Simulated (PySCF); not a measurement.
C8H24Ga2N2 ((Et2Ga-mu-NH2)2). The calculation used PBE0-D3(BJ)/def2-SVP geometry optimisation, gas phase in PySCF.

```
atom  x, y, z in Å
Ga1    1.0943    0.8899    0.4134
C2     2.9386    0.1567    0.3957
C3     3.4201   -0.3234    1.7628
C4     0.4923    2.5339    1.3512
C5    -0.9997    2.8328    1.2344
N6     0.3149    0.8398   -1.4574
Ga7   -0.9987   -0.6376   -1.0070
C8    -0.4614   -2.3190   -1.9185
C9     1.0213   -2.6673   -1.8330
C10   -2.8461    0.0951   -0.9353
C11   -3.6761   -0.4044    0.2446
N12   -0.1923   -0.6154    0.8527
H13    2.9791   -0.6723   -0.3325
H14    3.6244    0.9288    0.0048
H15    4.4449   -0.7321    1.7351
H16    2.7739   -1.1194    2.1706
H17    3.4205    0.4911    2.5060
H18    0.7780    2.4385    2.4138
H19    1.0811    3.3867    0.9707
H20   -1.6213    2.0104    1.6266
H21   -1.2973    3.7420    1.7843
H22   -1.3109    2.9822    0.1872
H23   -0.1221    1.7103   -1.7578
H24    0.9941    0.5933   -2.1765
H25   -0.7759   -2.2517   -2.9750
H26   -1.0688   -3.1376   -1.4924
H27    1.3677   -2.7601   -0.7899
H28    1.2657   -3.6210   -2.3315
H29    1.6551   -1.8963   -2.3024
H30   -3.3534   -0.1558   -1.8829
H31   -2.7892    1.1973   -0.9119
H32   -3.7703   -1.5031    0.2466
H33   -3.2269   -0.1234    1.2125
H34   -4.7010    0.0044    0.2466
H35    0.2652   -1.4871    1.1170
H36   -0.8609   -0.4065    1.5930
```

Problem. Give the dihedral angles H23–N6–Ga7–C8, N12–Ga1–N6–Ga7, H18–C4–C5–H20, N6–Ga7–C10–H31, Ga1–N6–Ga7–N12, C2–Ga1–C4–H18.

Solution. H23–N6–Ga7–C8 131° (anticlinal); N12–Ga1–N6–Ga7 1° (synperiplanar); H18–C4–C5–H20 -63° (synclinal); N6–Ga7–C10–H31 -13° (synperiplanar); Ga1–N6–Ga7–N12 -1° (synperiplanar); C2–Ga1–C4–H18 -55° (synclinal). Dihedral signs follow IUPAC: positive where, seen along the central bond, the front bond turns clockwise onto the rear one.

Problem. What is the longest distance between nuclei?

Solution. H15···H34, 9.30 Å; the next longest distance is 8.82 Å.

Problem. How far apart are these pairs, which share no bond: C2···H19, C4···Ga7, H22···H32, H25···H28?

Solution. C2···H19 3.770 Å (3 bonds apart); C4···Ga7 4.224 Å (3 bonds apart); H22···H32 5.116 Å (8 bonds apart); H25···H28 2.541 Å (3 bonds apart).

Problem. Where is the centre of mass (commonest isotopes), and what is the radius of gyration?

Solution. Mass 286.045 u; centre at (0.024, 0.066, -0.157) Å; Rg = √(Σ m r²/M) = 2.445 Å. As Ia + Ib + Ic = 2 Σ m r², the three principal moments sum to 3418.7 u·Å².

Problem. What are the angles Ga1–C2–C3, N6–Ga7–C8, Ga7–C8–H25, H32–C11–H33, C10–C11–H32, Ga1–N12–H36?

Solution. From the scalar product of the two bond vectors; for Ga1–C2–C3 it is -1.2158 Å² over 1.9848 × 1.5269 Å², cos θ = -0.4012. Ga1–C2–C3 113.7°; N6–Ga7–C8 109.9°; Ga7–C8–H25 108.1°; H32–C11–H33 106.7°; C10–C11–H32 112.0°; Ga1–N12–H36 114.9°.

PBE0-D3(BJ)/def2-SVP frequencies: not computed here. The numbers are those of one conformer.

On an Intel Xeon 6975P-C with 2 threads, shared host with 192 logical CPUs at a one-minute load of 72, this took 10 min wall, 22 min CPU and 3.6 GiB of memory at its peak. These figures are those of the optimisation.
